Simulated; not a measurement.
Results of a calculation; reference values are marked as such.
All-electron atom: Mo4+ in [Ar] 3d10 4s2 4p5.5 4d2 5s0.5 (fractional occupations, a model configuration). Level of theory: Dirac Kohn-Sham, BLYP, spin-unpolarised, spherical densities, finite nucleus; open shells fill j = l - 1/2 first; Fermi nuclear charge, rms radius 4.4091 fm (a radial shooting solver on a logarithmic mesh with Libxc functionals).

Spin-orbit splittings of the eigenvalues, e(l+1/2) - e(l-1/2), with zeta = 2 splitting/(2l+1) and mean radii in bohr:

shell  occ.  splitting (eV)  zeta (eV)  <r> j=l-1/2  <r> j=l+1/2
2p        6           106.6      71.08       0.1307       0.1353
3p        6           17.58      11.72       0.4232       0.4337
3d       10           3.333      1.333       0.4127       0.4162
4p      5.5           2.743      1.829        1.166        1.192
4d        2          0.3410     0.1364        1.489        1.499
4f        0        0.005040   0.001440        2.869        2.870
5p        0          0.5364     0.3576        2.787        2.832
5d        0         0.07645    0.03058        3.615        3.628

Run time: the run behind this needed 0.15 s of wall time on one thread (processor not recorded).
